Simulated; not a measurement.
The gradient vanishes at this geometry of [AlH3(NH2)]− (point group C2v).

```xyz
7

Al     0.0000     0.7392     0.0000
H      1.6921     0.7871     0.0000
H      0.0000     2.4639     0.0000
H     -1.6921     0.7871     0.0000
N      0.0000    -1.1934     0.0000
H      0.0000    -1.7920     0.8263
H      0.0000    -1.7920    -0.8263
```
Charge -1, spin multiplicity 1.

A frequency calculation with PBE/def2-TZVPD, restricted follows. What does it show?

Saddle of order 3, 861i, 756i, 526i cm⁻¹. Vibrational wavenumbers (cm⁻¹): 861i, 756i, 526i, 418, 508, 573 (the lowest ones). The lowest imaginary mode moves mainly H3, H2, H4. Stepping along it and relaxing lowers the energy by 53.8 kcal/mol: the bonds are kept, in a shape that is tetrahedral (that point against this one: Al–H 1.65/1.67 against 1.69/1.72 Å; sorted bond angles differing by up to 66°), and the point group is then Cs (minimum).
